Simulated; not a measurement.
Reactions of C$_{3}$H$_{8}$AlB, SMILES `[BH2][Al]1[CH2][CH]1C`.

Computed with an electronic-structure code on PBE0-D4/def2-TZVP structures; ΔE is electronic, products minus reactants. CBS: MP2 limit from def2 TZ/QZ plus the TZ coupled-cluster correction, frozen cores. This one scheme is used for every species. Functionals use def2-TZVPP. B3LYP here is the variant with VWN-RPA as its local correlation; programs differ in this. Elements past krypton have def2 core potentials. For Ge, I outer-core shells are correlated without core-valence functions, which leaves a few kJ/mol of doubt a bond. Scalar relativity is left out up to krypton. One conformer a species, not always the lowest.

```tsv
reaction	B3LYP-D4 (kcal/mol)
`[BH2][Al]1[CH2][CH]1C` + HI → `BI` + `C[CH]1[CH2][AlH]1`	-17.0
`[BH2][Al]1[CH2][CH]1C` + `CCN` → `BNCC` + `C[CH]1[CH2][AlH]1`	-38.9
`[BH2][Al]1[CH2][CH]1C` + `C=C[NH][GeH3]` → `B[N]([GeH3])C=C` + `C[CH]1[CH2][AlH]1`	-35.1
`[BH2][Al]1[CH2][CH]1C` + `[OH][GeH2][F]` → `B[O][GeH2][F]` + `C[CH]1[CH2][AlH]1`	-34.0
`[BH2][Al]1[CH2][CH]1C` + `C[O][AlH][NH2]` → `B[NH][AlH][O]C` + `C[CH]1[CH2][AlH]1`	-29.7
`[BH2][Al]1[CH2][CH]1C` + `[CH3][AlH][OH]` → `B[O][AlH][CH3]` + `C[CH]1[CH2][AlH]1`	-35.6
```

Problem. Give the CCSD(T)/CBS values in the same order. (Best estimate.)

Solution. Computed: -19.8, -39.4, -37.6, -34.7, -31.5, -35.5 kcal/mol.

Largest T1 diagnostic: 0.020, for `[BH2][Al]1[CH2][CH]1C`.

Wall times of runs on species here (2 to 13 atoms): PBE0-D4/def2-TZVPP single point (14 runs), 0.35 to 9 s each on 2 to 4 threads, plus one NVIDIA H100 GPU for one of the runs; PBE0-D4/def2-TZVP vibrational analysis (10 runs), 3.6 s to 3.4 min each on 2 to 4 threads. They ran on various AMD EPYC and Arm Neoverse processors (where recorded). Some hosts and some GPUs were shared with other jobs. The program was a development build.
